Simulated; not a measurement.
Input file:

```yaml
crystal:
  periodic: [false, false, false]
  atoms:
    - { symbol: Hf, position_ang: [0.087225, -0.082797, -0.03665] }
    - { symbol: F, position_ang: [0.280704, 0.142568, 1.892766] }
    - { symbol: F, position_ang: [1.866154, -0.079312, -0.701086] }
    - { symbol: Cl, position_ang: [-0.95614, 1.753462, -1.072137] }
    - { symbol: Cl, position_ang: [-0.8168, -2.157975, -0.673687] }
    - { symbol: P, position_ang: [-3.23242, 0.11738, 1.741164] }
    - { symbol: H, position_ang: [-3.085881, -0.049127, 0.316752] }
    - { symbol: H, position_ang: [-3.104285, -1.295947, 1.98713] }
    - { symbol: H, position_ang: [-1.836057, 0.339648, 1.957847] }
basis:
  gaussian: { orbitals: def2-SVP }
hamiltonian:
  xc: pbe
  dispersion: d4
relax:
  f_tol: 0.03
  max_steps: 50
```

Command:

```bash
$ dft run input.yaml --threads 4 --pin off --max-ram 5120MiB --backend cpu --events-out ev --progress --plain --runs-dir out
```

Hardware: 4 threads of Arm Neoverse V1 (shared host).

Question: Roughly how long does this run take, and how much memory?

Answer: 44 s, with a peak of 0.2 GiB, for 18 ionic steps.
